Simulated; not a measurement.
The gradient vanishes at this geometry of [SeH3]+.

```xyz
4

Se     0.0000     0.0000     0.0000
H      1.4506     0.0000     0.0000
H     -0.7253     1.2563     0.0000
H     -0.7253    -1.2563     0.0000
```
Charge +1, spin multiplicity 1.

### Question
A frequency calculation with CAM-B3LYP/def2-TZVP, restricted follows. What does it show?

### Answer
First-order saddle, 1104i cm⁻¹. Modes (cm⁻¹): 1104i, 953, 953, 2468, 2535, 2535. The lowest imaginary mode moves mainly H2, H3, H4. Stepping along it and relaxing lowers the energy by 154.8 kJ/mol: the bonds are kept, in a shape that is pyramidal, angles summing to 279° (that point against this one: sorted bond angles differing by up to 27°), and the point group is then C3v (minimum).
